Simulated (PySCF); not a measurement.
# Electron affinity of Po by level of theory

Po⁻ [Xe] 4f14 5d10 6s2 6p5 (2P) → Po [Xe] 4f14 5d10 6s2 6p4 (3P), as a difference of total energies. All numbers are calculated (PySCF 2.14, scalar relativity through the core potential, in def2-QZVPPD with the def2 core potential (60 electrons) (8s7p5d4f1g, 91 functions)). Correlated levels: valence: 5s2 5p6 5d10 frozen; valence and next inner shell: nothing frozen outside the core potential. The calculations carry no spin-orbit coupling.

```tsv
method	electron affinity (eV)
UHF	0.914
LDA	2.222
PBE	1.961
PBE0	1.897
r2SCAN	1.876
PBEsol	1.970
M06-2X	1.548
r2SCAN0	1.862
wB97X-V	1.925
MP2 (valence)	1.742
SCS-MP2 (valence)	1.754
MP2 (valence and next inner shell)	1.847
SCS-MP2 (valence and next inner shell)	1.817
```

**Question.** How much does correlation contribute at MP2 (valence and next inner shell)?

**Answer.** 1.847 − (0.914) = 0.933 eV, measured against UHF.

Spin-orbit coupling is strong in these open shells (close to jj coupling). The scalar numbers leave it out and a first-order estimate fails, so it can dominate the gap to the real levels.

In the anion the highest occupied orbital energy is positive at LDA, PBE, r2SCAN, PBEsol, a self-interaction effect; the basis confines that electron, and the energy difference can still be sensible.
